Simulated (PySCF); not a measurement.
Job file and geometry (Å, from GFN2-xTB) of an NMR shielding run on `[BH2-]([N+]#CC)[C@@H]1CC[C@H]1F`, C6H11BFN, GIAO PBE0/pcSseg-1 NMR shielding, non-relativistic, gas phase (PySCF); density fitting, a coarse starting grid and PySCF grid level 2 are the driver's defaults:

```
$ OMP_NUM_THREADS=1 python probes_run.py task.json out

{"job": {"kind": "nmr", "xc": "PBE0", "basis": "pcSseg-1"}, "charge": 0, "multiplicity": 1}
C      3.347779    -1.281997     0.171413
C      2.398136    -0.217462     0.093785
N      1.633878     0.638502     0.033662
B      0.472163     1.539382    -0.068882
C     -0.740535     0.511000    -0.474165
C     -2.211383     0.963110    -0.343109
C     -2.558358    -0.406227     0.262960
C     -1.065848    -0.632066     0.494438
F     -0.575038    -1.883543     0.146699
H      3.919915    -1.205435     1.096074
H      2.813464    -2.232810     0.155160
H      4.028625    -1.238333    -0.678653
H      0.718673     2.331223    -0.921141
H      0.328406     2.027850     1.008069
H     -0.578128     0.082462    -1.465874
H     -2.722135     1.227875    -1.266198
H     -2.327171     1.773122     0.373591
H     -3.198716    -0.420334     1.143784
H     -2.949351    -1.101639    -0.477725
H     -0.739526    -0.464002     1.524917
```

Task: Write the output of this run.

Result: 
```
coarse grid: 16576 points
cycle   1  E = -413.9586675982  dE =  1.251e+00  |g| = 6.754e-01  |ddm| = 3.925e+00
cycle   2  E = -413.7542662742  dE =  2.044e-01  |g| = 1.187e+00  |ddm| = 1.503e+00
cycle   3  E = -414.0611116062  dE = -3.068e-01  |g| = 2.455e-01  |ddm| = 9.522e-01
cycle   4  E = -414.0721096969  dE = -1.100e-02  |g| = 7.901e-02  |ddm| = 1.722e-01
cycle   5  E = -414.0732623163  dE = -1.153e-03  |g| = 1.764e-02  |ddm| = 5.594e-02
cycle   6  E = -414.0733421969  dE = -7.988e-05  |g| = 3.273e-03  |ddm| = 1.686e-02
cycle   7  E = -414.0733443684  dE = -2.171e-06  |g| = 1.077e-03  |ddm| = 3.456e-03
final grid: 160144 points
cycle   8  E = -414.1317172937  dE = -5.678e-05  |g| = 9.164e-03  |ddm| = 3.941e-02
cycle   9  E = -414.1317062459  dE =  1.105e-05  |g| = 1.186e-02  |ddm| = 1.780e-02
cycle  10  E = -414.1317378736  dE = -3.163e-05  |g| = 1.897e-03  |ddm| = 9.944e-03
cycle  11  E = -414.1317385268  dE = -6.532e-07  |g| = 6.198e-04  |ddm| = 1.559e-03
cycle  12  E = -414.1317385975  dE = -7.069e-08  |g| = 2.551e-04  |ddm| = 4.779e-04
cycle  13  E = -414.1317386099  dE = -1.239e-08  |g| = 4.211e-05  |ddm| = 1.551e-04
cycle  14  E = -414.1317386102  dE = -3.556e-10  |g| = 9.791e-06  |ddm| = 4.939e-05
converged SCF energy = -414.1317386102

GIAO shielding tensors (ppm)
atom      isotropic    diamagn.    paramagn.     s11        s22        s33       span
  0 C      184.985     249.226     -64.241    176.796    177.564    200.597     23.801
  1 C       68.394     273.944    -205.550    -21.500    -19.184    245.866    267.366
  2 N       34.881     332.790    -297.909   -117.399   -110.665    332.706    450.104
  3 B      132.418     189.420     -57.002    120.542    132.608    144.105     23.563
  4 C      143.001     252.138    -109.137    122.773    144.284    161.945     39.172
  5 C      168.414     251.299     -82.885    149.581    170.374    185.287     35.706
  6 C      153.785     255.449    -101.664    135.900    148.799    176.656     40.755
  7 C       88.550     243.604    -155.055     49.936     73.288    142.426     92.490
  8 F      353.364     478.253    -124.889    307.542    361.155    391.394     83.852
  9 H       29.396      25.728       3.668     24.514     26.949     36.726     12.211
 10 H       29.140      30.188      -1.048     23.681     28.456     35.284     11.604
 11 H       29.425      25.565       3.860     24.481     26.947     36.847     12.366
 12 H       29.760      29.829      -0.069     26.265     29.885     33.131      6.866
 13 H       29.957      31.135      -1.177     26.678     30.422     32.772      6.094
 14 H       29.689      34.793      -5.104     27.596     29.986     31.487      3.891
 15 H       29.884      30.323      -0.439     26.366     26.748     36.539     10.173
 16 H       30.442      31.420      -0.978     27.099     28.723     35.504      8.405
 17 H       29.251      30.249      -0.998     25.696     26.233     35.822     10.126
 18 H       29.416      31.375      -1.959     26.822     27.482     33.945      7.123
 19 H       26.886      33.141      -6.256     24.976     26.612     29.069      4.093
```

Size and cost of the density-fitted run: 208 basis functions, 70 s wall time on 1 thread of an Arm Neoverse N1, shared host; peak memory 0.93 GiB.
